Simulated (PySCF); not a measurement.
Species: C₄H₇O₃ (charge -1).
Bonds: C1–C2, C2–C3, C2–O4, O4–C5, C5–O6 (double), C5–O7. Hydrogens: H8, H9, H10 on C1; H11 on C2; H12, H13, H14 on C3.

Theory: PBE0-D3(BJ)/def2-SVP geometry optimisation, gas phase in PySCF.

**Question.** What internal coordinates does the optimisation give?

**Answer.** 
```csv
bond,length (Å),order
"C1–C2, C2–C3",1.523,single
C2–O4,1.394,single
O4–C5,1.455,single
C5=O6,1.239,double
C5–O7,1.225,single
C1–H8 and 5 like bonds,1.102,single
C2–H11,1.107,single
```

Bonds in one row agree within 0.01 Å and their mean is given. Orders are formal, as drawn. A selection of angles:
```csv
angle,degrees
C2–C1–H8,111.7
C2–C1–H9,110.0
H8–C1–H9,108.8
H8–C1–H10,108.4
C1–C2–C3,112.3
C1–C2–O4,107.2
C1–C2–H11,109.9
C3–C2–O4,111.2
C3–C2–H11,107.0
O4–C2–H11,109.2
C2–C3–H13,107.7
C2–O4–C5,116.8
O4–C5–O6,114.9
O4–C5–O7,112.0
O6–C5–O7,133.0
```

Torsions: C1–C2–O4–C5 -158° (antiperiplanar); C2–O4–C5–O6 1° (synperiplanar). The mirror-image conformer, all signs reversed, is as good.

C5 (carbonate carbon) is planar (angles 133.0°, 114.9° and 112.0°, sum 360.0°, 0.00 Å off the plane of its three neighbours). The 4 C–O bonds span 1.225 Å (C5–O7, drawn single in a drawing that doesn't fit all lengths) to 1.455 Å (O4–C5, drawn single in a drawing that doesn't fit all lengths), a spread of 0.230 Å. O4 (oxygen singly bound to a carbonyl carbon) is bent (angle 116.8°). Of the pairs four or more bonds apart, O6···H11 is among the closest relative to their van der Waals radii: 2.29 Å, 84 % of the sum of Bondi's values.

Point group: C1 (no symmetry element, even within 0.4 Å). PBE0-D3(BJ)/def2-SVP frequencies: not computed here. The geometry's basis has no diffuse functions, a weakness for an anion.

The PBE0-D3(BJ)/def2-SVP geometry optimisation behind this (14 atoms in its input) took 6.3 min (wall time) on one thread (processor not recorded).
